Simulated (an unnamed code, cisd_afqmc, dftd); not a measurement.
Species: CHClF2, charge 0, singlet. CHClF2 (SMILES FC(F)Cl).
B3LYP-D3(BJ)/def2-TZVP minimum from the unnamed code:
```xyz
5

F     -0.9293     1.1547    -0.2887
C     -0.4772     0.0446     0.3178
F     -1.0941    -1.0146    -0.2314
Cl     1.2802    -0.0951     0.0818
H     -0.6909     0.0890     1.3835
```
Charge 0, spin multiplicity 1.

Property: enthalpy of formation at 298 K (by atomisation, with harmonic B3LYP-D3(BJ) thermal terms and the atoms' measured values of the G2/97 table; no spin-orbit terms), in kcal/mol. Open shells are spin-unrestricted; no spin-orbit coupling. Correlated methods leave the cores frozen. Rows without X2C or -DK are non-relativistic. AFQMC is phaseless with a CISD trial state; ± is one standard error, without the phaseless bias. Outlying blocks are dropped, and bars are widened where a walk drifts. Over all cases where full CI ran beside it in this data, AFQMC minus full CI had a median of +0.1 mEh and passed +0.4 mEh in a tenth of the cases. CBS(X,Y): correlation extrapolated as X^-3, Hartree-Fock from the larger set (Q,5: extrapolated as (X+1)exp(-9√X)). A bracket is a step between two methods taken in the basis named. Functionals run without relativity, which enters their misses. '+ core + X2C': CCSD(T) terms for core correlation (cc-pwCVTZ, 1s frozen past Ne) and scalar relativity (cc-pVTZ-DK). Where a partner has so few electrons that a lower coupled-cluster level is exact, that level stands in.

Measured: -115.4 kcal/mol, -482.8 kJ/mol (Active Thermochemical Tables 1.112 (ions: stationary electron), as tabulated in the package chemicals); atomic spin-orbit terms, which the calculations lack, would raise the computed values.

| level | program | enthalpy of formation at 298 K (kcal/mol) | error against that value |
|---|---|---|---|
| PBE-D3(BJ)/def2-TZVPD | unnamed code + dftd3 | -137.7 | -22.3 |
| B3LYP-D3(BJ)/def2-TZVPD | unnamed code + dftd3 | -112.6 | 2.8 |
| B3LYP-D4/def2-TZVPD | unnamed code + dftd4 | -112.6 | 2.8 |
| CCSD(T)/cc-pV(T+d)Z | unnamed code | -103.0 | 12.4 |
| CCSDT(Q)/cc-pV(D+d)Z | unnamed code | -76.3 | 39.1 |
| AFQMC/CISD/cc-pV(T+d)Z | cisd_afqmc | -104.1 ± 0.3 | 11.3 |
| CCSD(T)/CBS(cc-pV(Q+d)Z,cc-pV(5+d)Z) + [CCSDT(Q) - CCSD(T)]/cc-pV(D+d)Z + core + X2C | unnamed code | -118.3 | -2.9 |

The highest level lies 2.9 kcal/mol below the tabulated value, which was not checked at its source. The missing atomic spin-orbit terms of Cl, F and C account for part of that gap.
